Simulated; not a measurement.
Input (RPA@PBE/def2-QZVPP):
A basis named .json is the Basis Set Exchange file of that set.

Input:
```yaml
crystal:
  periodic: [false, false, false]
  atoms:
    - {symbol: Cl, position_ang: [-0.00000000, -0.00000000, -2.25495647]}
    - {symbol: I, position_ang: [0.00000000, 0.00000000, 0.72328792]}
basis:
  gaussian:
    orbitals: def2-QZVPP.json
hamiltonian:
  xc: pbe
total_charge: -1
magnetization: {spin_polarized: true, initial_magnetization: 1}
correlation: {method: rpa, electrons: outside_noble_gas}
```

End of the output:

```
integrals: 0.19 GiB planned
911 factors; integrals over basis functions are off by at most 1.1e-3 eV
mean field: 0.51 GiB planned
mean field evaluation 1: about -20620.6055 eV, gradient 1.5e1 eV
mean field evaluation 2: about -20620.5963 eV, gradient 1.5e1 eV
mean field evaluation 4: about -20621.3178 eV, gradient 6.3e0 eV
mean field evaluation 8: about -20621.5435 eV, gradient 1.3e-1 eV
mean field evaluation 16: about -20621.5436 eV, gradient 2.2e-5 eV
mean field -20621.54358793 eV, -757.8277490723 hartree, gradient 9.1e-6 eV, S^2 0.751973; 0 other end points of the search recorded, 0 dependent functions left out
14 core orbitals not correlated
reference -20578.18458744 eV, -756.2343351939 hartree; 8, 7 occupied and 130, 131 virtual orbitals, 911 factors
Total energy: -20595.76648798 eV, -756.8804581215 hartree
```
